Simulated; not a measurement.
The numbers below are computed, except where a source is named.
Q: Rf1.5+, configuration [Rn] 5f14 6d1.5 7s1 (fractional occupations, a model configuration). Code: a radial shooting solver on a logarithmic mesh with Libxc functionals. Model: scalar-relativistic Kohn-Sham, PBEsol, spin-unpolarised, spherical densities, point nucleus. Some entries of the table are withheld. Estimate them.

| orbital | occ. | eigenvalue (hartree) | <r> (bohr) |
|---|---|---|---|
| 1s | 2 | (1) | (2) |
| 2s | 2 | -1143.365 | 0.04697 |
| 2p | 6 | -897.3137 | 0.04577 |
| 3s | 2 | -299.8419 | 0.1219 |
| 3p | 6 | -233.4754 | 0.1295 |
| 3d | 10 | -187.4235 | 0.1187 |
| 4s | 2 | -82.02112 | (3) |
| 4p | 6 | -60.51059 | (4) |
| 4d | 10 | -42.96233 | 0.2970 |
| 4f | 14 | -25.67648 | 0.2851 |
| 5s | 2 | -19.77196 | 0.5240 |
| 5p | 6 | -12.79124 | 0.5997 |
| 5d | 10 | -6.65739 | 0.6882 |
| 6s | 2 | -3.29192 | 1.138 |
| 6p | 6 | -1.66115 | 1.453 |
| 5f | 14 | -1.07588 | 0.9404 |
| 7s | 1 | -0.57521 | 2.948 |
| 6d | 1.5 | -0.46726 | 2.379 |

A: 
(1) 1s eigenvalue (hartree): -5816.649
(2) 1s <r> (bohr): 0.01119
(3) 4s <r> (bohr): 0.2610
(4) 4p <r> (bohr): 0.2877

The run behind this took 0.2 s of wall time on one thread (processor not recorded).
